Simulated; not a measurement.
Polarisabilities and homonuclear dispersion coefficients (atomic units). All-electron calculation, scalar-relativistic Kohn-Sham, PBE, spin-polarised, spherical densities, finite nucleus; open shells are filled with parallel spins first (spin-orbit coupling, left out, can overturn this in heavy ions); Fermi nuclear charge, rms radius of each element as measured or else 0.836 A^(1/3) + 0.57 fm. Program: a radial shooting solver on a logarithmic mesh with Libxc functionals. Response by self-consistent Sternheimer equations with the Hartree and adiabatic LDA kernel, the relativistic mass of each level held fixed and spin-orbit coupling left out. For heavy and open-shell atoms this level of theory can miss by tens of per cent. "Uncoupled" leaves out the induced potential. Quadrupole and octupole values are given only where no p, d or f shell is open.

| species | configuration | alpha1 (bohr^3) | alpha1, uncoupled | alpha2 (bohr^5) | alpha3 (bohr^7) | C6 | C8 | recommended alpha1 |
|---|---|---|---|---|---|---|---|---|
| Lu | [Xe] 4f14 5d1 6s2 | 149.9 | 320.7 | - | - | 1679 | - | 137 +/- 7 |
| Pm3+ | [Xe] 4f4 | 6.688 | 12.32 | - | - | 39.04 | - | - |
| P+ | [Ne] 3s2 3p2 | 14.30 | 23.09 | - | - | 73.32 | - | - |
| No+ | [Rn] 5f14 7s1 | 44.50 | 69.09 | 601.1 | 6660 | 367.0 | 20870 | - |

Recommended values: Schwerdtfeger and Nagle, table of static dipole polarisabilities (2023 update), measured or computed.

Cost: 4 timed runs behind this took 0.55 to 2.8 s of wall time each, on one thread (processor not recorded).
